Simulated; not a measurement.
Values are calculated unless marked as measured or tabulated.
All-electron atom: the cadmium ion Cd4+ in [Kr] 4d8 (the NIST ground configuration).

Level of theory: Dirac Kohn-Sham, BLYP, spin-unpolarised, spherical densities, finite nucleus; open shells are shared between the two j in proportion to 2j + 1; Fermi nuclear charge, rms radius 4.6087 fm (a radial shooting solver on a logarithmic mesh with Libxc functionals).

Energy parts (hartree):
total: -5592.15597
kinetic: 5864.31262
electron-nucleus: -13479.58071
Hartree: 2176.65724
exchange-correlation: -153.54512

Orbitals (lengths in bohr, moments of r in powers of bohr):
orbital  occ.  eigenvalue (hartree)      <r>  <1/r>
1s1/2       2             -976.3491  0.03040  50.64
2s1/2       2             -146.6490   0.1313  11.69
2p1/2       2             -136.6801   0.1112  11.68
2p3/2       4             -129.6037   0.1164  10.94
3s1/2       2             -28.96574   0.3581  4.105
3p1/2       2             -24.97042   0.3494  4.012
3p3/2       4             -23.70625   0.3604  3.832
3d3/2       4             -16.63189   0.3325  3.672
3d5/2       6             -16.37485   0.3361  3.626
4s1/2       2              -5.85076   0.8706  1.598
4p1/2       2              -4.55453   0.9237  1.483
4p3/2       4              -4.33210   0.9521  1.427
4d3/2     3.2              -2.30958    1.148  1.156
4d5/2     4.8              -2.27899    1.160  1.142

The highest occupied level is 4d5/2 at -62.015 eV. The density falls to 0.001 e/bohr^3 at r = 2.87 bohr. Summed over all electrons, <r^2> = 22.98 bohr^2, which gives a Langevin (diamagnetic) susceptibility term of -18.2 x 10^-6 cm^3/mol. For comparison, the ionisation energy in NIST's Atomic Spectra Database is 68 eV (theoretical). In exact Kohn-Sham theory the highest level is minus the ionisation energy, but local and semilocal functionals leave it too shallow, through self-interaction and a potential that decays too fast; potentials with the right tail come closer.

Beside tabulated values, note that spin-unpolarised runs miss the spin-polarisation part of the exchange energy of open shells.

The calculation behind this needed 0.15 s of wall time on one thread (processor not recorded).
